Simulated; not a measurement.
Reactions of CH7BSi2 (`[SiH3][SiH]1BC1`).

Isolated molecules relaxed with PBE0-D4/def2-TZVP; ΔE leaves out vibrations. CBS: MP2 limit from def2 TZ/QZ plus the TZ coupled-cluster correction, frozen cores. Functionals use def2-TZVPP. Each species was taken in one conformer, which may not be the lowest.

```csv
reaction,MP2/CBS(def2) (kcal/mol),PBE0-D4 (kcal/mol),CCSD/CBS(def2) (kcal/mol)
`[SiH3][SiH]1BC1` + `CCB(O)O` → `CCB(O)O[SiH3]` + `B1C[SiH2]1`,-19.4,-13.8,-19.0
`[SiH3][SiH]1BC1` + `CC[SiH3]` → `CC[SiH2][SiH3]` + `B1C[SiH2]1`,2.9,2.4,2.5
`[SiH3][SiH]1BC1` + `[SiH3]C1=CN1` → `[SiH3]C1=CN1[SiH3]` + `B1C[SiH2]1`,-5.4,-0.1,-3.1
`[SiH3][SiH]1BC1` + `[OH][Al]([SH])[Cl]` → `[SiH3][O][Al]([SH])[Cl]` + `B1C[SiH2]1`,-23.9,-18.6,-23.9
`[SiH3][SiH]1BC1` + `N=C1C[SiH2]1` → `[SiH3]/N=C1\C[SiH2]1` + `B1C[SiH2]1`,-7.3,-2.6,-5.5
`[SiH3][SiH]1BC1` + `FC1NCO1` → `FC1OCN1[SiH3]` + `B1C[SiH2]1`,-10.4,-5.5,-9.3
```

(1) Give the CCSD(T)/CBS values in the same order. (An estimate is asked.)

Largest T1 diagnostic: 0.014, for `[SiH3][SiH]1BC1`.

Answers

(1) The program gave: -18.1, 2.6, -3.2, -22.8, -5.2, -8.7 kcal/mol.

Wall-clock times of runs on species here: PBE0-D4/def2-TZVP vibrational analysis (10 runs), 48 s to 4.5 min each. They ran on 2 to 4 threads of various AMD EPYC, Arm Neoverse and Intel Xeon processors (where recorded). Some shared hosts; development build.
